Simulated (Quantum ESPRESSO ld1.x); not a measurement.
All-electron atom: Np+ in [Rn] 5f4 6d1 7s1.

All-electron calculation, scalar-relativistic Kohn-Sham, LDA (Slater exchange, Perdew-Zunger correlation), spin-unpolarised, spherical densities, point nucleus. Program: ld1.x of Quantum ESPRESSO 7.5.

Energy parts (eV):
part                      energy
total                  -782403.7
kinetic                 925535.1
electron-nucleus      -1985332.7
Hartree                 290098.2
exchange-correlation    -12704.3

Orbitals (lengths in bohr, moments of r in powers of bohr; r(max) is where P^2 peaks; r(90%) holds 90 % of the orbital's charge):
orbital  occ.  eigenvalue (eV)  r(max)  r(90%)       <r^4>
1s          2          -119148  0.0079  0.0249   1.844e-07
2s          2         -22377.2   0.048  0.0881  0.00002514
2p          6         -18513.9   0.041  0.0863  0.00002318
3s          2         -5675.23   0.135   0.214   0.0008872
3p          6         -4606.53   0.138   0.224    0.001068
3d         10         -3697.23   0.112   0.211   0.0008253
4s          2         -1460.38   0.300   0.450     0.01785
4p          6         -1111.60   0.320   0.490     0.02498
4d         10         -766.979   0.325   0.521     0.03128
4f         14         -403.367   0.281   0.538     0.03540
5s          2         -332.338   0.621   0.920      0.3164
5p          6         -223.542   0.689    1.05      0.5255
5d         10         -110.906   0.777    1.25       1.074
5f          4         -10.6276    1.02    2.27       13.63
6s          2         -56.4328    1.32    2.04       7.578
6p          6         -30.3599    1.57    2.57       18.95
6d          1          -8.1313    2.31    4.46       168.1
7s          1          -9.7325    3.25    5.27       331.1

The highest occupied level is 6d at -8.131 eV. Summed over all electrons, <r^2> = 78.41 bohr^2, which gives a Langevin (diamagnetic) susceptibility term of -62.1 x 10^-6 cm^3/mol. For comparison, the ionisation energy in NIST's Atomic Spectra Database is 11.5 eV (semi-empirical). In exact Kohn-Sham theory the highest level is minus the ionisation energy, but local and semilocal functionals leave it too shallow, through self-interaction and a potential that decays too fast; potentials with the right tail come closer.

Beside tabulated values, note that spin-unpolarised runs miss the spin-polarisation part of the exchange energy of open shells, and scalar-relativistic runs lack spin-orbit coupling.

Run time: the calculation behind this took 1.6 s of wall time on one thread (processor not recorded).
